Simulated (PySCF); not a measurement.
Cl₂Zn (SMILES [Cl][Zn][Cl]), singlet, geometry from GFN2-xTB (which is bent here, whereas the true gas-phase molecule is linear and so has no dipole moment).

The PySCF input:
```python
from pyscf import gto, scf, dft

mol = gto.M(
    atom='''
Zn    0.108251    0.380594    0.212101
Cl    1.309041   -0.005976   -1.495864
Cl   -1.500072   -0.665660    1.121568
''',
    basis='cc-pvdz',
    charge=0,
    spin=0,
    verbose=4,
)

mf = dft.RKS(mol)
mf.xc = 'camb3lyp'
mf.kernel()
```

Q: What does this run give for the Mulliken (on the basis functions themselves) charges in atom order, dipole moment, HOMO-LUMO gap, number of basis functions, nuclear repulsion energy, total energy?

A: 
```
Property                                                                                     Value
------------------------------------------------------------------  ------------------------------
Mulliken (on the basis functions themselves) charges in atom order  Zn1 0.54, Cl2 -0.27, Cl3 -0.27
dipole moment                                                                               2.93 D
HOMO-LUMO gap                                                                              7.96 eV
number of basis functions                                                                       79
nuclear repulsion energy                                                               293.4620 Eh
total energy                                                                       -2700.078295 Ha
```
